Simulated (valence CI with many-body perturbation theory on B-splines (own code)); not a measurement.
## Which ion has this spectrum?

A relativistic CI+MBPT calculation for an atom or ion with 49 electrons gives these levels (cm⁻¹):

```csv
J,Parity,E,g
9/2,odd,0,0.81
3/2,odd,69569,0.80
5/2,odd,114788,0.80
11/2,odd,197250,0.98
9/2,odd,233161,0.99
13/2,odd,258284,1.00
5/2,odd,259962,0.99
3/2,odd,262566,1.26
7/2,odd,263415,0.98
15/2,odd,290710,1.01
7/2,odd,295465,1.06
1/2,odd,315706,0.23
5/2,odd,315761,1.08
3/2,odd,316748,1.04
```

The energies are calculated, and their last digits are not significant.

Problem. Which is it?
A. Fm51+
B. Es50+
C. Md52+
D. No53+

Solution. D. No53+, ground level (4f5/2^3) J=9/2.

The run behind this took 94 s on one thread of Arm Neoverse V1. The host was shared, so the time is rough.
